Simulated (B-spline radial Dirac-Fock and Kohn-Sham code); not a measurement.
## Atomic SCF run for Cm⁺

ΔSCF core binding energies without Breit or QED terms, calculated with a B-spline atomic structure program. Keys: rel is the Hamiltonian (dirac, or spin-free x2c and nr, where L3 and M5 stand for the whole 2p and 3d shells), method is hf or an exchange,correlation pair (spin-unpolarised, also for the hole states), nuc the nuclear model, radius_factor scales its radius, rmax is the box in bohr, h the logarithmic mesh step, order the B-spline order, points the quadrature points per cell, c_factor scales the speed of light, and damp, ndamp, maxit and tol steer the iteration. The run stops when the commutator error falls below 10·tol·max(1, Z/10), or the numerical noise floor, and the energy has settled to about 1e-8 Ha; the virial ratio is −V/T.

Input (task.json):

```json
{"items": [{"Z": 96, "q": 1, "cfg": [[1, 0, 2], [2, 0, 2], [2, 1, 6], [3, 0, 2], [3, 1, 6], [3, 2, 10], [4, 0, 2], [4, 1, 6], [4, 2, 10], [4, 3, 14], [5, 0, 2], [5, 1, 6], [5, 2, 10], [5, 3, 7], [6, 0, 2], [6, 1, 6], [7, 0, 2]], "A": 247, "rrms": 5.8153, "do": "settings", "holes": ["K", "L3", "M5"],
  "settings": [{"rel": "dirac", "method": "hf", "nuc": "fermi", "radius_factor": 1.0, "rmax": 45.0, "h": 0.3, "order": 8, "points": 10, "c_factor": 1.0, "maxit": 5, "damp": 0.5, "ndamp": 3, "tol": 1e-08}]}]}
```

Command: `python xray2_run.py task.json out`

Ground-state iterations:

```
iter   energy (Ha)        error
   1   -31303.22337675  4.36e+00
   2   -31316.54211709  6.32e-01
   3   -31323.50445452  2.08e-01
   4   -31324.19322813  8.26e-02
   5   -31324.31157134  2.36e-02
```

The ground state had not converged after 5 iterations, with total energy -31324.31157 Ha, virial ratio 1.79864 and highest orbital energy -12.17 eV. ΔSCF binding energies: K (1s) 129102.8 eV, L3 (2p3/2) 19054.4 eV, M5 (3d5/2) 4036.1 eV (not all states converged, so these are not final).

Question: One setting is unsound. Which, and why?

Answer: maxit ends the run before self-consistency. With the default settings (Dirac Hartree-Fock): The ground state converged in 12 iterations, with total energy -31324.32500 Ha, virial ratio 1.79877 and highest orbital energy -12.09 eV. ΔSCF binding energies: K (1s) 129102.9 eV, L3 (2p3/2) 19054.4 eV, M5 (3d5/2) 4036.1 eV.
